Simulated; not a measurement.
At55+, configuration [Ar] 3d10 4s2. Method: non-relativistic Kohn-Sham, LDA (Slater exchange, Perdew-Wang correlation), spin-unpolarised, spherical densities, point nucleus; relativity is left out, which matters for an element this heavy; computed with a radial shooting solver on a logarithmic mesh with Libxc functionals. Some entries of the table are withheld. Estimate them.

orbital,occ.,eigenvalue (hartree),r(max) (bohr),<r^2> (bohr^2)
1s,2,-3242.385,0.01182,0.0004236
2s,2,-644.6176,0.06404,0.006516
2p,6,(1),0.04958,0.004791
3s,2,-235.3004,0.1721,0.03808
3p,6,(2),(3),0.03470
3d,10,-211.4603,0.1257,(4)
4s,2,-119.9039,0.3504,0.1377

Answer. 
(1) 2p eigenvalue (hartree): -626.3858
(2) 3p eigenvalue (hartree): -226.8670
(3) 3p r(max) (bohr): 0.1613
(4) 3d <r^2> (bohr^2): 0.02621

The run behind this needed 0.06 s on one thread (processor not recorded).
